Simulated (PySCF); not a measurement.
# 29Si chemical shifts

[PySCF: σ from GIAO-PBE0/pcSseg-1; structure optimised with GFN2-xTB; single conformer; non-relativistic; fast rotation and ring inversion assumed for equivalent nuclei; no solvent model]

Shieldings were converted by a linear fit to measured shifts: 29Si: δ = 279.94 − 0.822σ (rms 8.9 ppm, 72 shifts, 25.8 ppm with the 6 outliers that the fit left out vs TMS, solution or neat liquid). A few per cent of atoms miss by over 2 rms, more outside the fitted compound classes.

**Question.** Give the 29Si shifts of `CC(C)[Si@H](C)[SiH2]CCl`, `[SiH3][Si@H]([SiH2]P)C1CC1`, `[SiH3]OC[SiH2]c1cccs1`, `[SiH3]O[SiH2]Cc1cccs1`.

**Answer.** 
| compound | environment | δ (ppm) |
| --- | --- | --- |
| [CH3:1][CH:2]([CH3:3])[Si@H:4]([CH3:5])[SiH2:6][CH2:7][Cl:8] | Si4: silicon bonded to 2 C, Si, H | -31.8 |
| [CH3:1][CH:2]([CH3:3])[Si@H:4]([CH3:5])[SiH2:6][CH2:7][Cl:8] | Si6: silicon bonded to C, Si, 2 H | -64.7 |
| [SiH3:1][Si@H:2]([SiH2:3][PH2:4])[CH:5]1[CH2:6][CH2:7]1 | Si2: silicon bonded to C, 2 Si, H | -51.8 |
| [SiH3:1][Si@H:2]([SiH2:3][PH2:4])[CH:5]1[CH2:6][CH2:7]1 | Si3: silicon bonded to P, Si, 2 H | -82.7 |
| [SiH3:1][Si@H:2]([SiH2:3][PH2:4])[CH:5]1[CH2:6][CH2:7]1 | Si1: silicon bonded to Si, 3 H | -103.4 |
| [SiH3:1][O:2][CH2:3][SiH2:4][c:5]1[cH:6][cH:7][cH:8][s:9]1 | Si1: silicon bonded to O, 3 H | -38.3 |
| [SiH3:1][O:2][CH2:3][SiH2:4][c:5]1[cH:6][cH:7][cH:8][s:9]1 | Si4: silicon bonded to 2 C, 2 H | -57.5 |
| [SiH3:1][O:2][SiH2:3][CH2:4][c:5]1[cH:6][cH:7][cH:8][s:9]1 | Si3: silicon bonded to C, O, 2 H | -29.5 |
| [SiH3:1][O:2][SiH2:3][CH2:4][c:5]1[cH:6][cH:7][cH:8][s:9]1 | Si1: silicon bonded to O, 3 H | -40.9 |

**Question.** Match the shifts 15.7, -31.0, -43.0, -60.5 ppm to `S[Si](Cl)(Cl)Cl`, `CC(C)N(C)[SiH2]P`, `[SiH3]c1cpccp1`, `N[SiH2]N(C=O)CC(F)(F)F`.

**Answer.** 15.7: S[Si](Cl)(Cl)Cl (silicon bonded to 3 Cl, S); -31.0: N[SiH2]N(C=O)CC(F)(F)F (silicon bonded to 2 N, 2 H); -43.0: CC(C)N(C)[SiH2]P (silicon bonded to N, P, 2 H); -60.5: [SiH3]c1cpccp1 (silicon bonded to C, 3 H).

Time and hardware: 8 timed runs behind this (PBE0/pcSseg-1 NMR shielding; inputs of 6 to 23 atoms) took 11 to 92 s of wall time each (median 68 s), on one thread of Arm Neoverse N1 or Arm Neoverse V2 (where recorded). Some hosts were shared with other jobs.
